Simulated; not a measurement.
**Ligand exchange: C5H12 + Cd(CH3)(SH) → C4H10S + Cd(CH3)2**

Species: C5H12 (pentane) `CCCCC`, singlet; Cd(CH3)(SH), singlet; C4H10S (1-butanethiol) `CCCCS`, singlet; Cd(CH3)2 (dimethylcadmium), singlet. The partners trade CH3 for SH: C–CH3 and Cd–SH bonds give way to C–SH and Cd–CH3.

Shapes, held fixed at every level: PBE0-D4/def2-TZVP. Flexible molecules stand in one conformer, not always the lowest. Programs: an electronic-structure code. Electronic energies: no zero-point or thermal term.

Task: Estimate ΔE of this reaction.

Result: The highest level, CCSD(T)/def2-TZVPP, gives ΔE = +118.2 kJ/mol; the levels span +116.4 to +144.0. The column of differences is taken from that level and isn't an error. No measured value is set beside it here. For atoms past krypton def2 sets carry core potentials with scalar relativity. Outer-core shells of Cd are correlated, in sets that cover them unevenly.

| level | kind | ΔE (kJ/mol) | less CCSD(T)/def2-TZVPP |
| --- | --- | --- | --- |
| HF/def2-TZVPP | Hartree–Fock | +144.0 | +25.8 |
| SPW92/def2-TZVPP | LDA | +116.4 | -1.8 |
| PBE-D4/def2-TZVPP | GGA | +116.5 | -1.7 |
| B3LYP-D4/def2-TZVPP | global hybrid | +122.3 | +4.1 |
| r2SCAN0-D4/def2-TZVPP | global hybrid | +128.0 | +9.8 |
| wB97M-V/def2-TZVPP | range-separated hybrid | +122.5 | +4.3 |
| wB97X-V/def2-TZVPP | range-separated hybrid | +123.5 | +5.3 |
| CCSD(T)/def2-TZVPP | coupled cluster or CI | +118.2 | 0.0 |

Time and hardware: 29 timed runs behind this (inputs of 7 to 17 atoms) needed 0.65 s to 18 min of wall time each (median 6.5 s), on 2 to 4 threads of AMD EPYC 7R13 or Arm Neoverse V1 (where recorded), plus one NVIDIA H100 GPU for 7 of the runs. Some hosts and some GPUs were shared, and the program was a development build.
